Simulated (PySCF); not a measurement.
Method: B3LYP-D3(BJ)/def2-TZVP // PBE-D3(BJ)/def2-SVP (PySCF). All species are isolated molecules in the gas phase. One relaxed conformer stands for a flexible species; it need not be the lowest. B3LYP has the VWN-RPA correlation part, as in Gaussian. 

Reference species: [Zn(CH3)2] (neutral, multiplicity 1).

The charge on the central atom (meta-Löwdin) comes out as 1.04 e and the LUMO is -0.10 eV. The mean distance from the central atom to its bonded neighbours is 1.947 Å and the charge on the central atom (Mulliken) comes out as 0.39 e.

Changed species: [Zn(OCH3)2] (2 of 2 CH3 replaced by OCH3; the reference has 0 of 2 CH3 replaced by OCH3).

Predict the effect on the charge on the central atom (meta-Löwdin), LUMO, mean distance from the central atom to its bonded neighbours and charge on the central atom (Mulliken).

the charge on the central atom (meta-Löwdin) increases by 0.25 e, to 1.29 e; the LUMO falls by 1.41 eV, to -1.51 eV; the mean distance from the central atom to its bonded neighbours drops by 0.165 Å, to 1.782 Å; the charge on the central atom (Mulliken) increases by 0.20 e, to 0.59 e.
